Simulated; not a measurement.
Reactions of CH8FGeNSi, SMILES `C[N]([GeH3])[SiH2]F`.

Program: an electronic-structure code. Geometries: PBE0-D4/def2-TZVP. ΔE: electronic, gas phase. CCSD(T)/CBS adds triple-zeta CCSD(T) − MP2 to the extrapolated MP2 energy (def2 sets, frozen cores). This one scheme is used for every species. Functionals use def2-TZVPP. B3LYP here is the variant with VWN-RPA as its local correlation; programs differ in this. def2 core potentials past Kr. For Ge, In outer-core shells are correlated without core-valence functions, which leaves a few kJ/mol of doubt a bond. Scalar relativity is left out up to krypton. One conformer a species, not always the lowest.

```csv
reaction,B2PLYP (kJ/mol),B3LYP-D4 (kJ/mol),PBE0-D4 (kJ/mol),CCSD(T)/CBS(def2) (kJ/mol)
`C[N]([GeH3])[SiH2]F` + `[F][InH][SiH3]` → `[F][InH][GeH3]` + `CN([SiH3])[SiH2]F`,-65,-66,-62,-65
`C[N]([GeH3])[SiH2]F` + `O[SiH](F)[AlH2]` → `C[N]([GeH3])[SiH](O)F` + `F[SiH2][AlH2]`,-8,-9,-11,-9
`C[N]([GeH3])[SiH2]F` + `C=N` → `C=N[SiH2]F` + `C[NH][GeH3]`,27,28,29,34
`C[N]([GeH3])[SiH2]F` + `C#CO` → `C#CO[SiH2]F` + `C[NH][GeH3]`,-26,-22,-17,-20
`C[N]([GeH3])[SiH2]F` + `F[SiH2]N[SiH2]Cl` → `Cl[SiH2][NH][GeH3]` + `CN([SiH2]F)[SiH2]F`,1,0,0,1
`C[N]([GeH3])[SiH2]F` + `[SiH3]CC[SiH3]` → `F[SiH2]CC[SiH3]` + `C[N]([SiH3])[GeH3]`,28,25,26,27
```

Largest T1 diagnostic: 0.016, for `[F][InH][SiH3]`.

Wall times of runs on species here: PBE0-D4/def2-TZVP vibrational analysis (14 runs), 10 s to 9.5 min each. They ran on 2 to 4 threads of various AMD EPYC, Arm Neoverse and Intel Xeon processors (where recorded), plus one NVIDIA H100 GPU for one of the runs. Some shared hosts and GPUs; development build.
